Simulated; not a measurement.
Values are calculated unless marked as measured or tabulated.
Valence configurations of Cn I (all share [Rn]). Level of theory: Dirac Kohn-Sham, PBEsol, spin-unpolarised, spherical densities, point nucleus; open shells are shared between the two j in proportion to 2j + 1 (a radial shooting solver on a logarithmic mesh with Libxc functionals). Energies are relative to 5f14 6d10 7s2; eigenvalues in eV.

valence                E (eV)  e(5f5/2)  e(5f7/2)  e(6d3/2)  e(6d5/2)  e(7p1/2)
5f14 6d10 7s2           0.000   -74.855   -68.545   -10.118    -6.943         -
5f13 6d10 7s2 7p1      74.720   -85.845   -79.378   -14.840   -11.213    -4.639
5f14 6d10 7s1 7p1       8.668   -77.412   -71.101   -12.522    -9.268    -4.265
5f14 6d10 7p2          18.005   -79.580   -73.269   -14.504   -11.176    -5.489
5f14 6d8 7s2 7p2       17.974   -83.393   -77.074   -16.854   -13.292    -6.153
5f13.5 6d10 7s2 7p0.5  36.168   -80.365   -73.976   -12.516    -9.114    -3.721
5f14 6d8 7s1 7p3       28.692   -85.441   -79.121   -18.660   -15.028    -7.227
5f14 6d8.5 7s0.5 7p3   28.292   -84.440   -78.123   -18.048   -14.475    -7.052
5f13 6d8.5 7s0.5 7p4   109.48   -95.207   -88.730   -22.370   -18.359    -8.532
5f14 6d9 7s2 7p1        7.983   -79.239   -72.925   -13.658   -10.288    -4.583

A standard periodic table (an extrapolation for this element) lists [Rn] 5f14 6d10 7s2 as the ground configuration; this level of theory agrees among the configurations tried. The energies are those of spherical spin-averaged densities, not of single terms.

Timing: 10 timed runs behind this took 0.22 to 0.25 s of wall time each (median 0.23 s), on one thread (processor not recorded).
